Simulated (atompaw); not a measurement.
# Logarithmic derivatives: C (Z = 6), PAW (atompaw)

```json
{
 "Element": "C (Z = 6)",
 "Generator": "atompaw 4.2.0.5",
 "Type": "PAW",
 "Functional": "PBE",
 "Relativity": "scalar-relativistic",
 "Frozen core": "[He]",
 "Valence charge": "4",
 "Reference configuration": "2s1 2p0 (charge +3)",
 "Partial waves": "2s (bound): rc 1.15 bohr; 2s channel at -1.95 Ry: rc 2.30 bohr; 2p (bound, empty): rc 2.30 bohr; 2p channel at -2.75 Ry: rc 2.30 bohr; 3d channel at 0.1 Ry: rc 2.30 bohr",
 "Local potential": "ultrasoft scheme with l = 3 at -0.5 Ry, radius 2.05 bohr",
 "Core correction": "smooth core density matched at 2.30 bohr",
 "Augmentation charge": "sinc compensation charge, radius 2.10 bohr; PAW radius 2.30 bohr; waves and projectors: custom polynom2 7 10 vanderbiltortho"
}
```

The phase is arctan(r·u′/u) with u = r·R(r), unwrapped; energies in Ry, scanned from -6 to 5 Ry. A pole is an energy at which the radial function vanishes at the test radius. The pseudo phase is shifted by a multiple of π to meet the all-electron one at the reference energy, and phase errors are pseudo minus all-electron; the curves can meet again beyond the range given. Levels narrower than the energy grid can be missing from the lists of poles.

**Question.** For each channel, where are the poles, and over which energies does the pseudopotential scatter like the atom?

**Answer.**

| channel | radius (bohr) | reference energy (Ry) | poles, all-electron | poles, pseudo | unbroken range about the reference energy with phases within 0.05 rad | phase error 1 Ry above the reference energy (rad) |
| --- | --- | --- | --- | --- | --- | --- |
| s | 2.30 | -4.12 | -3.79, 3.60 | -3.79, 1.55 | below -0.8 | -0.001 |
| p | 2.30 | -3.54 | -3.26, 2.90 | -3.26, 3.87 | below -0.8 | +0.000 |
| d | 2.30 | 0.10 | 0.90 | 1.12, 2.43 | -0.4 to 1.6 | +0.030 |

Phases in the d channel:

| E (Ry) | all-electron | pseudo |
| --- | --- | --- |
| -6.00 | 1.360 | 1.402 |
| -5.76 | 1.354 | 1.398 |
| -5.52 | 1.347 | 1.394 |
| -5.28 | 1.339 | 1.389 |
| -5.04 | 1.331 | 1.384 |
| -4.80 | 1.322 | 1.378 |
| -4.56 | 1.312 | 1.372 |
| -4.32 | 1.300 | 1.365 |
| -4.08 | 1.287 | 1.357 |
| -3.84 | 1.272 | 1.349 |
| -3.60 | 1.254 | 1.338 |
| -3.36 | 1.232 | 1.326 |
| -3.12 | 1.207 | 1.311 |
| -2.88 | 1.175 | 1.294 |
| -2.64 | 1.134 | 1.271 |
| -2.40 | 1.079 | 1.242 |
| -2.16 | 1.004 | 1.203 |
| -1.92 | 0.894 | 1.148 |
| -1.68 | 0.721 | 1.062 |
| -1.44 | 0.432 | 0.916 |
| -1.20 | -0.023 | 0.629 |
| -0.96 | -0.539 | 0.041 |
| -0.72 | -0.917 | -0.674 |
| -0.48 | -1.146 | -1.078 |
| -0.24 | -1.288 | -1.273 |
| 0.00 | -1.382 | -1.381 |
| 0.24 | -1.450 | -1.449 |
| 0.48 | -1.502 | -1.495 |
| 0.72 | -1.544 | -1.530 |
| 0.96 | -1.580 | -1.556 |
| 1.20 | -1.612 | -1.578 |
| 1.44 | -1.641 | -1.597 |
| 1.68 | -1.670 | -1.615 |
| 1.92 | -1.699 | -1.637 |
| 2.16 | -1.730 | -1.693 |
| 2.40 | -1.764 | -4.697 |
| 2.64 | -1.802 | -4.758 |
| 2.88 | -1.849 | -4.777 |
| 3.12 | -1.908 | -4.788 |
| 3.36 | -1.988 | -4.798 |
| 3.60 | -2.104 | -4.806 |
| 3.84 | -2.284 | -4.814 |
| 4.08 | -2.582 | -4.821 |
| 4.32 | -3.049 | -4.827 |
| 4.56 | -3.565 | -4.834 |
| 4.80 | -3.934 | -4.840 |

Run time: the atompaw run behind this took 0.55 s on one thread (processor not recorded).
